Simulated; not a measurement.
Reactions of C₃H₈AlN (`CC=[C](N)[AlH2]`).

Computed with an electronic-structure code on PBE0-D4/def2-TZVP structures; ΔE is electronic, products minus reactants. CBS: MP2 limit from def2 TZ/QZ plus the TZ coupled-cluster correction, frozen cores. This one scheme is used for every species. Double bonds are as drawn, so ΔE can hold a change between cis and trans. Functionals use def2-TZVPP. B3LYP here is the variant with VWN-RPA as its local correlation; programs differ in this. Triplets are unrestricted, without spin–orbit coupling. For Br outer-core shells are correlated without core-valence functions, which leaves a few kJ/mol of doubt a bond. Scalar relativity is left out up to krypton. Each species was taken in one conformer, which may not be the lowest.

| reaction | CCSD(T)/CBS(def2) (kJ/mol) |
| --- | --- |
| `C/C=[C](\N)[AlH2]` + `CCN` → `CC[NH][AlH2]` + `C/C=C/N` | -89 |
| `C/C=[C](\N)[AlH2]` → `C/C=C\[NH][AlH2]` | -95 |
| `C/C=[C](\N)[AlH2]` + `CCO` → `C[CH2][AlH2]` + `C/C=C(\N)O` | -4 |
| `C/C=[C](\N)[AlH2]` + HBr → `C/C=[C](\[AlH2])Br` + NH₃ | ? |
| `C/C=[C](\N)[AlH2]` → `C[N]1C[CH2][AlH]1` | -72 |
| `C/C=[C](\N)[AlH2]` + H₂O → `C/C=C(\N)O` + `[AlH3]` | 70 |
| `C/C=[C](\N)[AlH2]` + `CB(O)Br` → `COB(C)Br` + `C=[C](N)[AlH2]` | 63 |
| `C/C=[C](\N)[AlH2]` + `NB(N)O` → `CNB(N)O` + `C=[C](N)[AlH2]` | 47 |
| `C/C=[C](\N)[AlH2]` + `C[Si](O)(F)Cl` → `C[Si](F)(Cl)[O][AlH2]` + `C/C=C/N` | ? |
| `C/C=[C](\N)[AlH2]` → `C=[C](N)[AlH2]` + `[CH2]` (triplet) | ? |

**Question.** Fill in the missing values. (Best estimate.)

**Answer.** The program gave: `C/C=[C](\N)[AlH2]` + HBr → `C/C=[C](\[AlH2])Br` + NH₃: -10.2 kJ/mol; `C/C=[C](\N)[AlH2]` + `C[Si](O)(F)Cl` → `C[Si](F)(Cl)[O][AlH2]` + `C/C=C/N`: -155.5 kJ/mol; `C/C=[C](\N)[AlH2]` → `C=[C](N)[AlH2]` + `[CH2]` (triplet): +445.4 kJ/mol.

Largest T1 diagnostic: 0.013, for `C[N]1C[CH2][AlH]1`.

Wall-clock times of runs on species here (2 to 13 atoms): PBE0-D4/def2-TZVPP single point (22 runs), 0.2 to 6 s each; PBE0-D4/def2-TZVP relaxation (22 runs), 0.8 s to 4.5 min each; PBE0-D4/def2-TZVP vibrational analysis (16 runs), 0.8 s to 5.1 min each; CCSD(T)/def2-TZVPP single point (22 runs), 0.3 s to 10 min each. They ran on 2 to 4 threads of various AMD EPYC and Arm Neoverse processors (where recorded). Some hosts were shared with other jobs. The program was a development build.
